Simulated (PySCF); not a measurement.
## RuCp(CO)2(OH): computed shieldings and shifts

RuCp(CO)2(OH), C7H6O3Ru, point group C1.

Bonds: Ru1-C2, Ru1-C3, Ru1-C4, Ru1-C5, Ru1-C6, Ru1-C12, Ru1-C14, Ru1-O16, C2-C3, C2-C6, C3-C4, C4-C5, C5-C6, C12-O13, C14-O15. C2 carries H7; C3 carries H8; C4 carries H9; C5 carries H10; C6 carries H11; O16 carries H17.

GIAO calculations in PySCF 2.14 on the PBE0-D3(BJ)/def2-SVP structure: isolated species, scalar relativity only through the core potential, equivalent atoms averaged; basis pcSseg-1 (def2-TZVP on Ru).

**Question.** Give the isotropic shieldings (ppm) with B3LYP, PBE0.

**Answer.** 
| atoms | environment | B3LYP | PBE0 |
| --- | --- | --- | --- |
| O13/O15 | oxygen bonded to C | -84.6 | -83.1 |
| O16 | oxygen bonded to Ru, H | 550.4 | 564.0 |
| C12/C14 | carbon bonded to O, Ru | -46.2 | -41.2 |
| C2/C3/C4/C5/C6 | carbon bonded to 2 C, Ru, H | 83.4 | 89.6 |
| H7/H8/H9/H10/H11 | hydrogen on a carbon bonded to 2 C, Ru | 26.32 | 26.13 |
| H17 | hydrogen on an oxygen bonded to Ru | 36.97 | 37.10 |
| HOMO–LUMO gap (eV) | – | 4.40 | 4.87 |

**Question.** And the chemical shifts, against references computed in the same way?

**Answer.** 
```csv
atoms,"nucleus, reference",B3LYP,PBE0
O13/O15,"$^{17}$O, H2O",418.6,417.6
O16,"$^{17}$O, H2O",-216.4,-229.5
C12/C14,"$^{13}$C, TMS",225.4,225.6
C2/C3/C4/C5/C6,"$^{13}$C, TMS",95.8,94.8
H7/H8/H9/H10/H11,"$^{1}$H, TMS",5.06,5.13
H17,"$^{1}$H, TMS",-5.59,-5.83
```

**Question.** Which part of the shielding of O13/O15 depends on the functional?

**Answer.** Diamagnetic: B3LYP 403, PBE0 402 ppm; paramagnetic: B3LYP -488, PBE0 -485 ppm.

Ru is described by an effective core potential, so it has no shielding of its own here; spin–orbit effects on the atoms bonded to it, which can be large, are absent, and the values of these neighbours are rough. The averaged C atoms aren't alike in the static structure (σ from 51 to 92 ppm); the average presumes fast exchange among these sites. Unscaled 17O shifts of doubly bonded oxygen tend to come out too high, by tens of ppm or more. Experimental scales use liquid or dissolved standards, which lie at an offset from isolated H2O (liquid H2O: subtract about 36 ppm).

Wall times with 17 atoms in the input: B3LYP/pcSseg-1 Ru:def2-TZVP NMR shielding, 2.8 min; PBE0/pcSseg-1 Ru:def2-TZVP NMR shielding, 3.7 min. They ran on one thread of Intel Xeon at 2.5 GHz. This isn't a like-for-like benchmark. The hosts were shared, so the times are rough.
